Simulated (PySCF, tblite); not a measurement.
Isomers of C4H12FNSi2. All values are computed: GFN2-xTB (tblite) harmonic vibrations without scaling, gas phase. The method is semi-empirical: single wavenumbers can be off by several per cent or more. Modes of hydrogen on silicon can be 10 to 20 % off. One conformer each.

Electronic energies: PBE0/pcSseg-1 single points on the GFN2-xTB geometries (PySCF, gas phase).

```
                   SMILES  electronic energy, lowest = 0 (kJ/mol)
    FC[Si@]1(C[SiH3])CCN1                                   212.9
 CC1([Si@H](F)N[SiH3])CC1                                     0.0
C=C(F)C[Si@@](C)(N)[SiH3]                                   175.9
```

**Question.** How do GFN2-xTB zero-point energies change the relative energies?

**Answer.** 
```tsv
SMILES	ZPE (kJ/mol)	of it from modes above 1550 cm⁻¹	electronic (kJ/mol)	with ZPE, lowest = 0 (kJ/mol)	lowest mode (cm⁻¹)	rings
CC1([Si@H](F)N[SiH3])CC1	392.3	202.9	0.0	0.0	16	1
C=C(F)C[Si@@](C)(N)[SiH3]	387.7	220.2	175.9	171.3	19	0
FC[Si@]1(C[SiH3])CCN1	396.3	203.7	212.9	217.0	39	1
```

The zero-point energies span 8.6 kJ/mol, from `C=C(F)C[Si@@](C)(N)[SiH3]` to `FC[Si@]1(C[SiH3])CCN1`. The order is unchanged.

**Question.** And how do the electronic energies of GFN2-xTB itself compare?

**Answer.** `CC1([Si@H](F)N[SiH3])CC1` 0.0; `C=C(F)C[Si@@](C)(N)[SiH3]` 320.7; `FC[Si@]1(C[SiH3])CCN1` 307.9 kJ/mol, lowest = 0. Against the energies above, taken from the same isomer `CC1([Si@H](F)N[SiH3])CC1`, the largest difference is 144.8 kJ/mol.

Wall time of the runs with 20 atoms in the input: PBE0/pcSseg-1 NMR shielding in PySCF (3 runs), 45 to 66 s each. They ran on one thread of Arm Neoverse N1 or Arm Neoverse V1. Each time covers all that its run computed. The hosts were shared, so the times are rough.
